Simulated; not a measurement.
`COB(S)O[SiH3]` + `N[SiH](O)S` → `N[SiH](O)S[SiH3]` + `COB(O)S`  (ligand exchange at the Si–O bond)

Program: an electronic-structure code. Geometries: PBE0-D4/def2-TZVP. ΔE: electronic, gas phase. CCSD(T)/CBS adds triple-zeta CCSD(T) − MP2 to the extrapolated MP2 energy (def2 sets, frozen cores). This one scheme is used for every species. DFT in def2-TZVPP. One conformer a species, not always the lowest.

`COB(S)O[SiH3]`:

Z-matrix (Å, degrees):
```
C
O 1 1.415
H 1 1.092 2 108.6
H 1 1.091 2 111.8 3 -120.8
H 1 1.092 2 108.8 3 118.3
B 2 1.352 1 122.4 3 123.8
O 6 1.361 2 121.7 1 0.0
S 6 1.829 2 118.3 1 179.9
Si 7 1.649 6 136.5 2 -175.8
H 8 1.341 6 94.7 2 1.5
H 9 1.485 7 110.5 6 -29.8
H 9 1.484 7 109.3 6 91.2
H 9 1.482 7 107.1 6 -149.9
```

`N[SiH](O)S`:

Z-matrix (Å, degrees):
```
Si
O 1 1.644
S 1 2.137 2 105.1
N 1 1.696 2 112.5 3 -119.7
H 1 1.483 2 110.7 3 120.7
H 2 0.959 1 117.6 3 -57.1
H 3 1.344 1 94.0 2 174.4
H 4 1.007 1 120.6 2 -81.2
H 4 1.007 1 120.9 2 68.7
```

`N[SiH](O)S[SiH3]`:

Cartesian coordinates in Å:
```
N 0.627 0.765 2.284
Si 0.337 0.588 0.616
O -1.251 0.771 0.231
S 0.809 -1.368 -0.082
Si -0.280 -1.314 -1.924
H 0.272 0.104 2.956
H 1.477 1.201 2.600
H 1.179 1.612 -0.049
H -1.652 1.612 0.461
H -0.103 -0.002 -2.597
H -1.722 -1.586 -1.725
H 0.307 -2.383 -2.771
```

`COB(O)S`:

Cartesian coordinates in Å:
```
C -0.637 1.092 -0.985
O -0.847 -0.040 -0.165
B 0.163 -0.632 0.522
O -0.103 -1.720 1.295
S 1.872 0.006 0.428
H 0.064 0.866 -1.793
H -0.250 1.933 -0.402
H -1.598 1.372 -1.416
H -1.036 -1.955 1.259
H 2.372 -0.922 1.257
```

(1) Is it downhill or uphill in electronic energy at CCSD(T)/CBS, and by how much? (Best estimate.)

(2) What do these levels give: r2SCAN-D4, PBE0-D4, B2PLYP, PBE, r2SCAN, HF/def2-TZVPP, MP2/def2-TZVPP, SCS-MP2/def2-TZVPP, HF/def2-QZVPP, SCS-MP2/def2-QZVPP, HF/CBS(def2), MP2/CBS(def2)? (An estimate is asked.)

Largest T1 diagnostic among the species: 0.012.

Results:

(1) The calculation gave: Uphill: ΔE = +22.2 kJ/mol.

(2) Computed: r2SCAN-D4 17.9, PBE0-D4 12.3, B2PLYP 28.1, PBE 11.3, r2SCAN 18.1, HF/def2-TZVPP 42.6, MP2/def2-TZVPP 20.9, SCS-MP2/def2-TZVPP 27.4, HF/def2-QZVPP 44.6, SCS-MP2/def2-QZVPP 26.6, HF/CBS(def2) 44.8, MP2/CBS(def2) 18.5 kJ/mol.

The D4 term adds −3.7 kJ/mol with B3LYP and −1.7 kJ/mol with PBE0; it sums over pairs of atoms, weighted by their polarisabilities, and B3LYP, whose exchange is more repulsive, gets the larger term. In def2-TZVPP, CCSD(T) changes the Hartree–Fock value by −18.0 kJ/mol (the triples alone add −3.4 kJ/mol) and MP2 changes it by −21.7 kJ/mol.

B3LYP here is the variant with VWN-RPA as its local correlation; programs differ in this.

Wall-clock times of runs on species here (9 to 13 atoms): PBE0-D4/def2-TZVPP single point (4 runs), 3.5 to 4.3 s each on 2 to 4 threads, plus one NVIDIA H100 GPU for one of the runs; MP2/def2-QZVPP single point (3 runs), 6 to 28 s each on 2 to 4 threads, plus one NVIDIA H100 GPU for one of the runs; CCSD(T)/def2-TZVPP single point (4 runs), 9.5 s to 3.7 min each on 2 to 4 threads, plus one NVIDIA H100 GPU for 2 of the runs; PBE0-D4/def2-TZVP vibrational analysis (2 runs), 2.4 to 2.8 min each on 2 to 4 threads. They ran on various AMD EPYC and Arm Neoverse processors. The hosts and some GPUs were shared, so the times are rough. The program was a development build.
